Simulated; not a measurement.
The berkelium ion Bk12+, 85 electrons, occupied as [Hg] 5f2 6p2 7s1 (not the ground configuration). Method: Dirac Kohn-Sham, AM05, spin-unpolarised, spherical densities, finite nucleus; open shells are shared between the two j in proportion to 2j + 1; Fermi nuclear charge, rms radius 5.82 fm (estimated from 0.836 A^(1/3) + 0.57 fm); computed with a radial shooting solver on a logarithmic mesh with Libxc functionals.

X-ray form factor f0, the Fourier transform of the density (f0(0) = 85):

| sin(theta)/lambda (1/angstrom) | f0 (electrons) |
|---|---|
| 0.05 | 84.492 |
| 0.1 | 83.033 |
| 0.15 | 80.793 |
| 0.2 | 77.997 |
| 0.25 | 74.865 |
| 0.3 | 71.578 |
| 0.4 | 64.997 |
| 0.5 | 58.825 |
| 0.6 | 53.313 |
| 0.8 | 44.459 |
| 1 | 37.882 |
| 1.25 | 31.576 |
| 1.5 | 26.560 |
| 2 | 19.328 |

The calculation behind this took 0.26 s of wall time on one thread (processor not recorded).
